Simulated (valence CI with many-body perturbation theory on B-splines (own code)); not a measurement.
# Sg⁷³⁺: E2, M1 decay

Calculated by configuration interaction combined with many-body perturbation theory (CI+MBPT): five valence electrons over a frozen Dirac-Fock core [Ar] 3d10, a basis of 11 s, 11 p, 10 d, 8 f, 5 g, 2 h functions for each j, with the one-electron correlation potential Σ1, the two-electron term Σ2, the three-electron term Σ3, Breit, model QED; selected CI, second order for the rest, scaled by the run's own slope (own B-spline code, finite nucleus).

The last digits are not significant, and no measured levels were compared; by estimate large intervals hold to a few tenths of a per cent, small ones and those within an open d or f shell to about a per cent. Among the levels kept, up to 2200 cm⁻¹ of a level comes from second order outside the variational space, and about a tenth of that is noise between levels of different J, which matters for small intervals.

Lines 1 to 25 of 25 in falling wavelength, among levels below 15262 × 10³ cm⁻¹, chosen from the decays that carry over 1 % of a level's rate. Wavelengths and rates use the calculated energies. Electric multipoles are in the length gauge with retardation, E1 and E2 with the static RPA response of the core. M1 uses the relativistic operator with retardation. Weak lines are less certain than strong ones. Lines between different terms over intervals too small for the method are left out, as are lines whose strength nearly cancels. The highest levels of a list are the least certain.

Levels are named by their leading jj configuration (3d3/2^4 stands for four electrons in 3d with j = 3/2), which in mixed levels can hold well under half, so a name can repeat and another be missing. Letters in brackets count levels of one name in rising energy.

| λ vac (nm) | Upper | Lower | Type | A (s⁻¹) | Branch % |
| --- | --- | --- | --- | --- | --- |
| 9.553 | (4s^2 4p1/2 4p3/2 4d5/2) J=9/2 | (4s^2 4p1/2 4p3/2 4d3/2) J=7/2 | M1 | 1.25e+07 | 2.0 |
| 1.890 | (4s^2 4p3/2^2 4d5/2) J=9/2 | (4s^2 4p1/2 4p3/2 4d5/2) J=7/2 [b] | M1 | 7.46e+08 | 1.4 |
| 1.879 | (4s^2 4p1/2 4p3/2 4d5/2) J=7/2 [a] | (4s^2 4p1/2^2 4d5/2) J=5/2 | M1 | 1.50e+09 | 29.4 |
| 1.852 | (4s^2 4p1/2 4p3/2 4d5/2) J=9/2 | (4s^2 4p1/2^2 4d5/2) J=5/2 | E2 | 3.02e+08 | 47.6 |
| 1.844 | (4s^2 4p3/2^2 4d5/2) J=7/2 | (4s^2 4p1/2 4p3/2 4d5/2) J=5/2 [a] | M1 | 1.23e+09 | 2.1 |
| 1.842 | (4s^2 4p1/2 4p3/2 4d3/2) J=5/2 [a] | (4s^2 4p1/2^2 4d3/2) J=3/2 | M1 | 8.12e+08 | 1.6 |
| 1.840 | (4s^2 4p3/2^2 4d5/2) J=5/2 [a] | (4s^2 4p1/2 4p3/2 4d5/2) J=3/2 [b] | M1 | 9.49e+08 | 2.1 |
| 1.837 | (4s^2 4p1/2 4p3/2 4d3/2) J=1/2 [a] | (4s^2 4p1/2^2 4d3/2) J=3/2 | M1 | 1.65e+09 | 3.4 |
| 1.836 | (4s^2 4p1/2 4p3/2^2) J=3/2 | (4s^2 4p1/2^2 4p3/2) J=3/2 | M1 | 2.59e+09 | 93.8 |
| 1.836 | (4s^2 4p1/2 4p3/2^2) J=3/2 | (4s^2 4p1/2^2 4p3/2) J=3/2 | E2 | 1.65e+08 | 6.0 |
| 1.825 | (4s^2 4p3/2^2 4d5/2) J=9/2 | (4s^2 4p1/2 4p3/2 4d5/2) J=9/2 | M1 | 1.07e+09 | 2.0 |
| 1.818 | (4s^2 4p1/2 4p3/2 4d3/2) J=7/2 | (4s^2 4p1/2^2 4d3/2) J=3/2 | E2 | 3.47e+08 | 2.6 |
| 1.816 | (4s^2 4p1/2 4p3/2^2) J=5/2 | (4s^2 4p1/2^2 4p3/2) J=3/2 | E2 | 5.02e+08 | 2.8 |
| 1.816 | (4s^2 4p1/2 4p3/2^2) J=5/2 | (4s^2 4p1/2^2 4p3/2) J=3/2 | M1 | 4.22e+08 | 2.3 |
| 1.803 | (4s^2 4p3/2^2 4d5/2) J=7/2 | (4s^2 4p1/2 4p3/2 4d5/2) J=7/2 [a] | M1 | 8.33e+08 | 1.4 |
| 1.799 | (4s^2 4p3/2^2 4d5/2) J=9/2 | (4s^2 4p1/2 4p3/2 4d5/2) J=7/2 [a] | M1 | 8.10e+08 | 1.5 |
| 1.783 | (4s^2 4p1/2 4p3/2^2) J=1/2 | (4s^2 4p1/2^2 4p3/2) J=3/2 | M1 | 1.37e+09 | 74.9 |
| 1.783 | (4s^2 4p1/2 4p3/2^2) J=1/2 | (4s^2 4p1/2^2 4p3/2) J=3/2 | E2 | 4.55e+08 | 24.9 |
| 1.743 | (4s^2 4p3/2^2 4d5/2) J=5/2 [a] | (4s^2 4p1/2 4p3/2 4d5/2) J=7/2 [a] | M1 | 1.42e+09 | 3.2 |
| 1.086 | (4s 4p1/2^2 4p3/2 4d3/2) J=5/2 [a] | (4s^2 4p1/2^2 4p3/2) J=3/2 | E2 | 2.32e+09 | 1.2 |
| 1.086 | (4s 4p1/2^2 4d3/2 4f5/2) J=9/2 | (4s^2 4p1/2^2 4f5/2) J=5/2 | E2 | 4.05e+09 | 1.0 |
| 1.077 | (4s 4p1/2^2 4p3/2 4d3/2) J=7/2 | (4s^2 4p1/2^2 4p3/2) J=3/2 | E2 | 4.27e+09 | 2.3 |
| 1.075 | (4s 4p1/2^2 4d3/2^2) J=5/2 | (4s^2 4p1/2^2 4d3/2) J=3/2 | E2 | 8.18e+09 | 3.1 |
| 1.064 | (4s 4p1/2^2 4d3/2^2) J=1/2 | (4s^2 4p1/2^2 4d3/2) J=3/2 | E2 | 5.98e+09 | 2.1 |
| 0.8807 | (4s^2 4p1/2 4p3/2 4f5/2) J=1/2 | (4s^2 4p1/2^2 4p3/2) J=3/2 | E2 | 1.57e+10 | 1.3 |

Cost: the run behind this took 5.1 min of wall time on one thread of Arm Neoverse V1. The host was shared with other jobs.
